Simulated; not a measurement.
Calculated with an electronic-structure code (gas phase, PBE0-D4/def2-TZVP geometries, no zero-point term in ΔE). CCSD(T)/CBS is the MP2 limit (def2-TZVPP, def2-QZVPP) plus CCSD(T) − MP2 in def2-TZVPP, frozen cores. This one scheme is used for every species. Functionals use def2-TZVPP. For Ge outer-core shells are correlated without core-valence functions, which leaves a few kJ/mol of doubt a bond. Scalar relativity is left out up to krypton. Each species was taken in one conformer, which may not be the lowest.

`C[B](Cl)[GeH3]` + `[F][AlH2]` → `C[B]([GeH3])[AlH][F]` + HCl  (formal exchange of groups at a B–Cl bond)

`C[B](Cl)[GeH3]`:

Cartesian coordinates in Å:
```
C 1.154 0.435 1.032
B -0.263 0.500 0.405
Cl -1.439 1.649 1.019
Ge -0.878 -0.706 -1.167
H 1.433 -0.601 1.255
H 1.287 1.050 1.923
H 1.878 0.762 0.272
H -1.980 -1.668 -0.688
H 0.274 -1.557 -1.736
H -1.466 0.136 -2.313
```

`[F][AlH2]`:

Cartesian coordinates in Å:
```
F 0.235 0.250 1.557
Al -0.008 -0.008 -0.054
H 0.418 -1.414 -0.624
H -0.646 1.173 -0.879
```

`C[B]([GeH3])[AlH][F]`:

Cartesian coordinates in Å:
```
C 1.306 -1.090 -0.346
B 0.256 -0.004 0.026
Ge -1.750 -0.515 -0.119
Al 0.702 2.001 0.575
F 0.755 2.354 2.194
H 0.974 -2.128 -0.257
H 1.429 -0.915 -1.433
H 2.303 -0.980 0.085
H -2.010 -1.793 -0.945
H -2.631 0.612 -0.696
H -2.264 -0.777 1.314
H 0.931 3.235 -0.398
```

HCl:

```xyz
2

Cl   -0.559   -0.303   -0.065
H     0.559    0.303    0.065
```

Task: Is it downhill or uphill in electronic energy at CCSD(T)/CBS, and by how much? (An estimate is asked.)

Result: Computed: Uphill: ΔE = +125.3 kJ/mol.

Task: What do these levels give: CAM-B3LYP-D4, ωB97M-V, B2PLYP, PBE, r2SCAN0, CAM-B3LYP, HF/def2-SVP, CCSD/def2-SVP, HF/def2-TZVPP, MP2/def2-TZVPP, HF/def2-QZVPP, SCS-MP2/def2-QZVPP? (Estimate.)

Result: the program gave: CAM-B3LYP-D4 130.0, ωB97M-V 131.6, B2PLYP 131.4, PBE 120.3, r2SCAN0 129.7, CAM-B3LYP 130.9, HF/def2-SVP 138.2, CCSD/def2-SVP 133.6, HF/def2-TZVPP 135.3, MP2/def2-TZVPP 136.1, HF/def2-QZVPP 135.1, SCS-MP2/def2-QZVPP 133.7 kJ/mol.

Largest T1 diagnostic among the species: 0.013.

Leaving LDA and LC-ωPBE aside and taking each functional with its dispersion term where it has one, the values, not all of them listed here, spread over 19.0 kJ/mol, from PBE-D4 to B97M-V. LDA lies +3.8 kJ/mol from PBE without D4. At CCSD(T), def2-SVP lies +9.2 kJ/mol from the extrapolated value and def2-TZVPP +0.3 kJ/mol.

Wall-clock times of runs on species here (2 to 12 atoms): PBE-D4/def2-TZVPP single point (4 runs), 0.25 to 3.9 s each on 2 to 4 threads; CAM-B3LYP-D4/def2-TZVPP single point (4 runs), 0.25 to 7 s each on 2 to 4 threads; LC-wPBE/def2-TZVPP single point (3 runs), 0.4 to 4.4 s each on 4 threads; B97M-V/def2-TZVPP single point (4 runs), 0.7 to 15 s each on 2 to 4 threads; MP2/def2-QZVPP single point (2 runs), 23 to 63 s each on 4 threads; CCSD(T)/def2-TZVPP single point (4 runs), 0.25 s to 6.9 min each on 2 to 4 threads. They ran on Arm Neoverse V1 or Arm Neoverse V2 (where recorded). Some hosts were shared with other jobs. The program was a development build.
